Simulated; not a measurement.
C8H17Te, charge +1, singlet, geometry from GFN2-xTB (a state made from the parent by changing its charge) (all electrons, no relativity). Base run: HF/3-21G.

The input:
Input:
```yaml
crystal:
  periodic: [false, false, false]
  atoms:
    - {symbol: C, position_ang: [-0.38713608, -1.45268078, -1.28554864]}
    - {symbol: C, position_ang: [0.64569212, -1.86458254, -0.35268841]}
    - {symbol: C, position_ang: [0.41363737, -3.08822343, 0.47822029]}
    - {symbol: C, position_ang: [2.07380193, -1.51359539, -0.60527520]}
    - {symbol: Te, position_ang: [-0.66990480, -0.15083801, 0.45327750]}
    - {symbol: C, position_ang: [0.22017949, 1.84062438, -0.19825531]}
    - {symbol: C, position_ang: [1.56484981, 2.02639159, 0.48027827]}
    - {symbol: C, position_ang: [-0.81223182, 2.81818333, 0.34587964]}
    - {symbol: C, position_ang: [0.31204075, 1.91383515, -1.70842170]}
    - {symbol: H, position_ang: [-1.23520059, -2.10959329, -1.42944118]}
    - {symbol: H, position_ang: [-0.09194156, -0.90442417, -2.17009921]}
    - {symbol: H, position_ang: [0.72255300, -3.96309165, -0.09662874]}
    - {symbol: H, position_ang: [-0.63867932, -3.21287641, 0.73440413]}
    - {symbol: H, position_ang: [1.00664162, -3.07076115, 1.39095176]}
    - {symbol: H, position_ang: [2.17864740, -0.62622186, -1.22414572]}
    - {symbol: H, position_ang: [2.53655584, -2.34599463, -1.13860825]}
    - {symbol: H, position_ang: [2.62682239, -1.38383502, 0.32347881]}
    - {symbol: H, position_ang: [2.30971750, 1.32184901, 0.11788534]}
    - {symbol: H, position_ang: [1.92954791, 3.03059028, 0.26785858]}
    - {symbol: H, position_ang: [1.47809671, 1.92725692, 1.56166428]}
    - {symbol: H, position_ang: [-1.77952220, 2.68853160, -0.13967600]}
    - {symbol: H, position_ang: [-0.93895835, 2.70357243, 1.42332560]}
    - {symbol: H, position_ang: [-0.47597075, 3.83710767, 0.15922515]}
    - {symbol: H, position_ang: [-0.65041969, 1.71365325, -2.17824218]}
    - {symbol: H, position_ang: [0.61042188, 2.92360232, -1.98779180]}
    - {symbol: H, position_ang: [1.06173631, 1.23449728, -2.10972417]}
basis:
  gaussian:
    orbitals: 3-21G.json
hamiltonian:
  xc: hf
total_charge: 1
```
The basis file holds 3-21G in the JSON format of the Basis Set Exchange.

The base run was repeated with changes; each row names its change, and settings that it needs were set with it.

```json
[
 {"change": "base", "ΔE vs base (eV)": "0.00", "<S^2>": "0.000"},
 {"change": "charge = 1; multiplicity = 3", "ΔE vs base (eV)": "3.12", "<S^2>": "2.047"},
 {"change": "charge = 1; multiplicity = 5", "ΔE vs base (eV)": "(withheld)", "<S^2>": "(withheld)"},
 {"change": "charge = 0; multiplicity = 2; reference = restricted open-shell", "ΔE vs base (eV)": "(withheld)", "<S^2>": "0.750"},
 {"change": "charge = 2; multiplicity = 4; reference = restricted open-shell", "ΔE vs base (eV)": "16.68", "<S^2>": "3.750"},
 {"change": "charge = 3; multiplicity = 1", "ΔE vs base (eV)": "31.73", "<S^2>": "0.000"},
 {"change": "charge = 2; multiplicity = 4", "ΔE vs base (eV)": "(withheld)", "<S^2>": "(withheld)"},
 {"change": "reference = unrestricted", "ΔE vs base (eV)": "0.00", "<S^2>": "0.000"},
 {"change": "charge = 1; multiplicity = 5; reference = restricted open-shell", "ΔE vs base (eV)": "7.49", "<S^2>": "6.000"},
 {"change": "charge = 0; multiplicity = 2", "ΔE vs base (eV)": "-3.51", "<S^2>": "0.775"},
 {"change": "charge = 2; multiplicity = 2", "ΔE vs base (eV)": "12.43", "<S^2>": "0.773"}
]
```

### Question
Complete the blanks.

### Answer

- charge = 1; multiplicity = 5, ΔE vs base (eV): 7.16
- charge = 1; multiplicity = 5, <S^2>: 6.102
- charge = 0; multiplicity = 2; reference = restricted open-shell, ΔE vs base (eV): -3.38
- charge = 2; multiplicity = 4, ΔE vs base (eV): 16.44
- charge = 2; multiplicity = 4, <S^2>: 3.817

All states are at the same geometry, so the differences are vertical. Another spin state of an ion may lie lower. Anions depend strongly on diffuse functions, and one that lies above the neutral species isn't bound at this level. A row whose <S^2> is well above S(S+1) is a mixture of spin states.
